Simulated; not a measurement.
C2H8OSi2 can be A, `CC1(O)[SiH2][SiH2]1`, or B, `COC1[SiH2][SiH2]1`.

Gas-phase electronic energies from the program, PBE0-D4/def2-TZVP geometries. CCSD(T)/CBS adds triple-zeta CCSD(T) − MP2 to the extrapolated MP2 energy (def2 sets, frozen cores). DFT in def2-TZVPP. B3LYP here is the variant with VWN-RPA as its local correlation; programs differ in this. One conformer a species, not always the lowest.

(1) Which is lower in electronic energy at CCSD(T)/CBS, and by how much? (An estimate is asked.)

(2) Give E(B) − E(A) in kcal/mol with B3LYP, PBE0-D4, LDA (SPW92), CCSD/def2-TZVPP, CCSD(T)/def2-TZVPP, r2SCAN-D4, ωB97M-V. (Best estimate.)

(3) Does the order hold for the free energy at 298.15 K (harmonic terms from PBE0-D4)? (Best estimate.)

Largest T1 diagnostic: 0.013.

Results:

(1) Computed: A, by 11.0 kcal/mol.

(2) Computed: B3LYP 8.5, PBE0-D4 10.3, LDA (SPW92) 10.3, CCSD/def2-TZVPP 10.0, CCSD(T)/def2-TZVPP 10.3, r2SCAN-D4 10.0, ωB97M-V 10.2. None reverses the order clearly.

(3) The calculation gave: Yes: G(B) − G(A) = +10.9 kcal/mol, for one conformer each.

In def2-TZVPP, CCSD(T) changes the Hartree–Fock value by +2.8 kcal/mol (the triples alone add +0.2 kcal/mol) and MP2 changes it by +3.8 kcal/mol. The D4 term adds +0.8 kcal/mol with B3LYP and +0.4 kcal/mol with PBE0; it sums over pairs of atoms, weighted by their polarisabilities, and B3LYP, whose exchange is more repulsive, gets the larger term.

Wall times of runs on species here (13 atoms): PBE0-D4/def2-TZVPP single point (2 runs), 3.6 to 3.7 s each; B97M-V/def2-TZVPP single point (2 runs), 7.5 to 11 s each; PBE0-D4/def2-TZVP relaxation (2 runs), 33 to 46 s each; CCSD(T)/def2-TZVPP single point (2 runs), 3.6 to 3.8 min each. They ran on 4 threads of Arm Neoverse V2 or Intel Xeon 6975P-C. The hosts were shared, so the times are rough. The program was a development build.
